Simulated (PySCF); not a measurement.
AlH6NO3, neutral, multiplicity 1. Atoms are numbered in the order given.

```xyz
11

Al     0.0000     0.0000     0.2435
O     -0.5327     1.6273     0.5119
H     -1.2525     1.8208     1.1181
O      1.6757    -0.3523     0.5119
H      2.2030     0.1743     1.1181
O     -1.1430    -1.2750     0.5119
H     -0.9506    -1.9950     1.1181
N      0.0000     0.0000    -1.7769
H      0.9425    -0.1915    -2.1225
H     -0.3054     0.9120    -2.1225
H     -0.6371    -0.7204    -2.1225
```

Coordinates come from a B3LYP-D3(BJ)/def2-SVP optimisation. The structure was generated by enumeration; whether it is a known compound was not checked. Other conformers were not sampled.

Level of theory: PBE0/pcSseg-1 in PySCF.

GIAO shieldings, no solvent; atoms alike by connectivity are averaged. δ = σ(ref) − σ: ¹⁷O against H2O (σ = 334.2 ppm); ¹H against TMS (σ = 31.56 ppm); ¹⁵N against NH3 (σ = 267.4 ppm), references at their B3LYP-D3(BJ)/def2-TZVP geometries, non-relativistic.

```
nucleus         atoms  count  δ (ppm)
-------  ------------  -----  -------
¹⁷O        O2, O4, O6      3     13.0
¹H       H9, H10, H11      3     2.29
¹H         H3, H5, H7      3     0.71
¹⁵N                N8      1     34.8
```
